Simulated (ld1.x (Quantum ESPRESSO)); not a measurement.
# carbon: TM pseudisation with PBEsol, non-relativistic reference atom.

- Element: C
- Generator: ld1.x (Quantum ESPRESSO) 7.5
- Type: norm-conserving Troullier–Martins (Kleinman–Bylander form)
- Functional: PBEsol
- Relativity: non-relativistic
- Frozen core: [He]
- Valence charge: 4
- Reference configuration: 2s2 2p0 (charge +2)
- Partial waves: 2s (bound): rc 0.35 bohr; 2p (bound, empty): rc 1.30 bohr
- Local potential: all-electron potential smoothed inside 0.55 bohr (lloc = -1)
- Core correction: Bessel-smoothed model core inside 0.20 bohr

Question: Is a potential produced?

Answer: No. ld1.x (Quantum ESPRESSO) 7.5 stopped with "run_pseudo: Errors in PS-KS equation": the pseudo-atom solver did not find the valence states with the expected number of nodes, which is the usual sign of a ghost state. The 2s radius of 0.35 bohr lies inside the outermost node of the all-electron wave at 0.37 bohr. Before that it printed "Warning: n=1, l=0 expected 0 nodes, found 3".

Cost: the calculation behind this lasted 0.53 s of wall time on one thread (processor not recorded).
